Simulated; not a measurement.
Cd V, 44 electrons, occupied as [Kr] 4d8.

All-electron calculation, Dirac Kohn-Sham, PBE, spin-unpolarised, spherical densities, point nucleus; open shells fill j = l - 1/2 first. Program: a radial shooting solver on a logarithmic mesh with Libxc functionals.

Energy parts (eV):
total: -152158.075
kinetic: 159569.577
electron-nucleus: -366804.579
Hartree: 59239.137
exchange-correlation: -4162.210

Orbitals (lengths in bohr, moments of r in powers of bohr; <r^-3> diverges for s and p1/2):
orbital,occ.,eigenvalue (eV),<r^-3>,<r>,<r^2>,small-component weight
1s1/2,2,-26564.81,-,0.03040,0.001250,3.10e-02
2s1/2,2,-3989.936,-,0.1313,0.02037,6.51e-03
2p1/2,2,-3718.113,-,0.1112,0.01520,6.52e-03
2p3/2,4,-3525.651,3750,0.1164,0.01652,6.25e-03
3s1/2,2,-788.3502,-,0.3580,0.1467,1.85e-03
3p1/2,2,-679.4600,-,0.3493,0.1419,1.79e-03
3p3/2,4,-645.0695,682.1,0.3603,0.1508,1.72e-03
3d3/2,4,-452.4858,105.6,0.3325,0.1316,1.60e-03
3d5/2,6,-445.4953,99.16,0.3360,0.1343,1.58e-03
4s1/2,2,-159.3370,-,0.8713,0.8584,4.86e-04
4p1/2,2,-124.0511,-,0.9243,0.9747,4.31e-04
4p3/2,4,-118.0342,119.5,0.9524,1.035,4.10e-04
4d3/2,4,-62.9551,12.85,1.146,1.538,2.84e-04
4d5/2,4,-62.1247,11.97,1.157,1.570,2.79e-04

The highest occupied level is 4d5/2 at -62.125 eV. Summed over all electrons, <r^2> = 22.89 bohr^2, which gives a Langevin (diamagnetic) susceptibility term of -18.1 x 10^-6 cm^3/mol. The density falls to 0.001 e/bohr^3 at r = 2.86 bohr.

The run behind this took 0.16 s of wall time on one thread (processor not recorded).
